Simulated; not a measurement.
Reactions of CH$_{5}$BO$_{3}$, SMILES `COB(O)O`.

Program: an electronic-structure code. Geometries: PBE0-D4/def2-TZVP. ΔE: electronic, gas phase. CCSD(T)/CBS is the MP2 limit (def2-TZVPP, def2-QZVPP) plus CCSD(T) − MP2 in def2-TZVPP, frozen cores. This one scheme is used for every species. Functionals use def2-TZVPP. B3LYP here is the variant with VWN-RPA as its local correlation; programs differ in this. Triplets are unrestricted, without spin–orbit coupling. For Se outer-core shells are correlated without core-valence functions, which leaves a few kJ/mol of doubt a bond. Scalar relativity is left out up to krypton. One conformer a species, not always the lowest.

```json
{"reaction": "`COB(O)O` → `[CH2]` (triplet) + `OB(O)O`", "CCSD(T)/CBS(def2) (kcal/mol)": "90.8"}
{"reaction": "`COB(O)O` → `OBOCO`", "CCSD(T)/CBS(def2) (kcal/mol)": "?"}
{"reaction": "`COB(O)O` + HCl → `COB(O)Cl` + H₂O", "CCSD(T)/CBS(def2) (kcal/mol)": "8.9"}
{"reaction": "`COB(O)O` + CH₃OH → `COB(O)OC` + H₂O", "CCSD(T)/CBS(def2) (kcal/mol)": "-1.0"}
{"reaction": "`COB(O)O` → `OCB(O)O`", "CCSD(T)/CBS(def2) (kcal/mol)": "26.9"}
{"reaction": "`COB(O)O` → `OBO` + `C=O`", "CCSD(T)/CBS(def2) (kcal/mol)": "54.8"}
{"reaction": "`COB(O)O` + `FC(F)(F)[SeH]` → `OB(O)[Se]C(F)(F)F` + CH₃OH", "CCSD(T)/CBS(def2) (kcal/mol)": "?"}
{"reaction": "`COB(O)O` + `O[SiH3]` → `OB(O)O[SiH3]` + CH₃OH", "CCSD(T)/CBS(def2) (kcal/mol)": "?"}
{"reaction": "`COB(O)O` → `BOC(O)O`", "CCSD(T)/CBS(def2) (kcal/mol)": "80.9"}
{"reaction": "`COB(O)O` + H₂S → `COB(O)S` + H₂O", "CCSD(T)/CBS(def2) (kcal/mol)": "14.3"}
```

Question: Fill in the missing values. (Best estimate.)

Answer: the program gave: `COB(O)O` → `OBOCO`: +42.1 kcal/mol; `COB(O)O` + `FC(F)(F)[SeH]` → `OB(O)[Se]C(F)(F)F` + CH₃OH: +16.3 kcal/mol; `COB(O)O` + `O[SiH3]` → `OB(O)O[SiH3]` + CH₃OH: -0.5 kcal/mol.

Largest T1 diagnostic: 0.015, for `C=O`.

Wall-clock times of runs on species here (2 to 13 atoms): PBE0-D4/def2-TZVPP single point (19 runs), 0.2 to 6.5 s each on 2 to 4 threads, plus one NVIDIA H100 GPU for one of the runs; PBE0-D4/def2-TZVP vibrational analysis (11 runs), 0.8 s to 1.9 min each on 2 to 4 threads. They ran on various AMD EPYC, Arm Neoverse and Intel Xeon processors (where recorded). Some hosts and some GPUs were shared with other jobs. The program was a development build.
